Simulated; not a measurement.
The strontium ion Sr3+, 35 electrons, occupied as [Ar] 3d10 4s2 4p5. All-electron calculation, scalar-relativistic Kohn-Sham, r2SCAN, spin-unpolarised, spherical densities, finite nucleus; meta-GGA in the generalised Kohn-Sham scheme; Fermi nuclear charge, rms radius 4.224 fm. Program: a radial shooting solver on a logarithmic mesh with Libxc functionals.

X-ray form factor f0, the Fourier transform of the density (f0(0) = 35):

sin(theta)/lambda (1/angstrom),f0 (electrons)
0.05,34.598
0.1,33.465
0.15,31.795
0.2,29.834
0.25,27.806
0.3,25.873
0.4,22.554
0.5,19.914
0.6,17.686
0.8,13.853
1,10.797
1.25,8.228
1.5,6.763
2,5.314

Run time: the run behind this took 0.1 s on one thread (processor not recorded).
